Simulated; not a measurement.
`C=C(F)[SiH2][SeH]` + PH₃ → `P[SiH2][SeH]` + `C=CF`  (ligand exchange at the Si–C bond)

Isolated molecules relaxed with PBE0-D4/def2-TZVP; ΔE leaves out vibrations. CCSD(T)/CBS is the MP2 limit (def2-TZVPP, def2-QZVPP) plus CCSD(T) − MP2 in def2-TZVPP, frozen cores. This one scheme is used for every species. For Se outer-core shells are correlated without core-valence functions, which leaves a few kJ/mol of doubt a bond. Scalar relativity is left out up to krypton. One conformer a species, not always the lowest.

```
            species  HF/def2-QZVPP energy (Eh)
`C=C(F)[SiH2][SeH]`                -2867.01141
                PH₃                 -342.49389
     `P[SiH2][SeH]`                -3032.54301
             `C=CF`                 -176.97068
```

Work out ΔE.

ΔE = (-3032.54301) + (-176.97068) − (-2867.01141) − (-342.49389) = -0.00839 Eh = -22.0 kJ/mol. CCSD(T)/CBS gives -25.8 kJ/mol.

Largest T1 diagnostic among the species: 0.013.

Wall times of runs on species here (4 to 10 atoms): PBE0-D4/def2-TZVPP single point (4 runs), 0.65 to 4.5 s each; CCSD(T)/def2-TZVPP single point (4 runs), 1 s to 4.4 min each. They ran on 2 to 4 threads of Arm Neoverse V1 (where recorded). Some hosts were shared, so the times are rough. The program was a development build.
